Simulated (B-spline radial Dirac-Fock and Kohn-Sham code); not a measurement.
**Form factor and incoherent scattering function of I⁴⁺**

System: the I⁴⁺ ion in the configuration [Kr] 4d10 5s2 5p1, inside a Watson sphere of charge -4 and radius 2 Å (a model of the Madelung potential; inside it an electron's potential energy is raised by 28.8 eV).

These are calculated numbers from a B-spline atomic structure program; the model is Dirac-Fock densities. f₀ is the Fourier transform of the spherical electron density, S the Waller-Hartree incoherent function, and s = sin θ/λ.

| s (Å⁻¹) | f₀ | S |
| --- | --- | --- |
| 0 | 49.000 | 0.000 |
| 0.05 | 48.469 | 0.614 |
| 0.1 | 46.983 | 2.194 |
| 0.15 | 44.808 | 4.198 |
| 0.2 | 42.254 | 6.198 |
| 0.25 | 39.583 | 8.042 |
| 0.3 | 36.963 | 9.746 |
| 0.35 | 34.480 | 11.358 |
| 0.4 | 32.170 | 12.898 |
| 0.45 | 30.044 | 14.369 |
| 0.5 | 28.107 | 15.771 |
| 0.6 | 24.796 | 18.400 |
| 0.7 | 22.192 | 20.846 |
| 0.8 | 20.180 | 23.104 |
| 0.9 | 18.601 | 25.126 |
| 1 | 17.302 | 26.883 |
| 1.1 | 16.159 | 28.391 |
| 1.2 | 15.097 | 29.692 |
| 1.4 | 13.082 | 31.860 |
| 1.6 | 11.210 | 33.663 |
| 1.8 | 9.572 | 35.222 |
| 2 | 8.236 | 36.589 |
| 2.5 | 6.142 | 39.328 |
| 3 | 5.132 | 41.344 |
| 3.5 | 4.477 | 42.869 |
| 4 | 3.889 | 44.043 |
| 5 | 2.826 | 45.646 |
| 6 | 2.065 | 46.589 |

f₀ starts at the number of electrons, 49, and has fallen to half at s ≈ 0.61 Å⁻¹. The sum of ⟨r²⟩ over the electrons is 29.31 bohr².
